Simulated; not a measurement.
Molecule: CdF, charge 0, multiplicity 2. SMILES: [F][Cd]
Geometry: optimised at B3LYP-D3(BJ)/def2-TZVP.

Wanted: vertical ionisation energy to the singlet, in eV. Conventions: open shells spin-unrestricted; no spin-orbit coupling; def2 sets with scalar-relativistic core potentials past Kr; STO-3G and 3-21G all-electron and non-relativistic; each state is the SCF solution reached for its charge and spin. First-principles rows: single points at B3LYP-D3(BJ) geometries.

| species | coefficient | E at B3LYP/STO-3G, Eh | E at wB97X-V/def2-TZVPD, Eh |
|---|---|---|---|
| charge 1, singlet | +1 | -5511.66373 | -267.24236 |
| charge 0, doublet | -1 | -5511.84425 | -267.57681 |

 1 Eh = 27.2114 eV.

Task: Compute it at each level from the table.

Result: 
- B3LYP/STO-3G: the sum of coefficient times E is 0.18052 Eh, or 4.912 eV. Result: 4.91 eV.
- wB97X-V/def2-TZVPD: the sum of coefficient times E is 0.33445 Eh, or 9.101 eV. Result: 9.10 eV.
